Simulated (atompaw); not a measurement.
# Building the PAW (atompaw) potential for germanium (PBE, scalar-relativistic).

atompaw 4.2.0.5 input, output lines left out:

```
Ge 32
GGA-PBE scalarrelativistic loggrid 1500 logderivrange -3 5 201
4 4 3 0 0 0
4 1 1
0 0 0
c
c
c
v
c
c
v
c
2
1.90 1.60 1.90 1.40
y
-1
n
y
0.9
n
y
0.05
n
custom rrkj gramschmidtortho sinc
3 0 vpsmatchnc
1.25
1.25
1.90
1.90
1.90
```

All-electron outer shells of the reference configuration (PBE, scalar-relativistic, ld1.x):

```tsv
shell	level (eV)	outermost node (bohr)	outermost maximum (bohr)
4s	-19.86	0.77	1.71
4p	-11.24	0.82	2.08
```

Question: Does the generator finish with these settings?

Answer: Yes, a potential is produced.

Question: Estimate the cutoffs (Ry, on a coarse ladder) from which the occupation-weighted sum of valence levels, in a spherical-Bessel basis at the reference potential, stays within 10 and 1 mRy of its value at 400 Ry.

Answer: 70 Ry and 100 Ry.

Question: Does the potential have ghost states?

Answer: Ghost state, extra bound levels that the all-electron valence spectrum of the same l lacks: s at -174.8 eV. A true bound ghost makes a file unfit for plane-wave use.

Question: Is the overlap operator S = 1 + Σ q|β⟩⟨β| positive definite (Bessel basis up to 400 Ry)?

Answer: Yes: its lowest eigenvalue is 0.05 (s channel).

Question: Which valence shell sets the plane-wave cutoff?

Answer: 4s: its level needs 90 Ry to come within 1 mRy, against 8 Ry for 4p.

The atompaw run behind this took 3.7 s of wall time on one thread (processor not recorded).
